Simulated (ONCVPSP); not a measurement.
# Cf: ONCV pseudisation with PBE, scalar-relativistic reference atom.

```json
{
 "Element": "Cf",
 "Generator": "ONCVPSP 4.0.1",
 "Type": "optimised norm-conserving Vanderbilt (ONCV)",
 "Functional": "PBE",
 "Relativity": "scalar-relativistic",
 "Frozen core": "[Xe] 4f14 5d10",
 "Valence charge": "20",
 "Reference configuration": "5f10 6s2 6p6 7s1.5 7p0.5",
 "Partial waves": "6s+7s: rc 2.20 bohr, ncon 3, nbas 6, qcut 5 1/bohr, 2 projectors; 6p+7p: rc 2.30 bohr, ncon 4, nbas 7, qcut 7.4 1/bohr, 3 projectors, debl 1.1 Ha; d scattering state at 0.16 Ha: rc 1.80 bohr, ncon 4, nbas 8, qcut 4.6 1/bohr, 1 projector; 5f: rc 1.60 bohr, ncon 3, nbas 7, qcut 9 1/bohr, local",
 "Local potential": "the f channel",
 "Core correction": "none"
}
```

In the d channel the program set the typed energies aside and used 0.050 Ha.

(1) Estimate the cutoffs (Ha) at which the residual kinetic energy of the hardest occupied pseudo-wave falls to 1 and 0.1 mHa per electron.

(2) Does the potential have ghost states?

(3) Which valence shell sets the plane-wave cutoff?

Answers

(1) 37 Ha and 53 Ha.

(2) No bound ghost flagged; GHOST(+) flagged for s at 3.9 eV, d at 69.8 eV, p at 110.3 eV.

(3) 5f: 37 Ha for 1 mHa per electron, against 15 Ha for 6p.

Its largest configuration-test error is -10 meV (5f10 6s2 6p6 7s0 7p0). 1 of 4 tests not solved or not reliable.

The ONCVPSP run behind this took 6.5 s of wall time on one thread (processor not recorded).
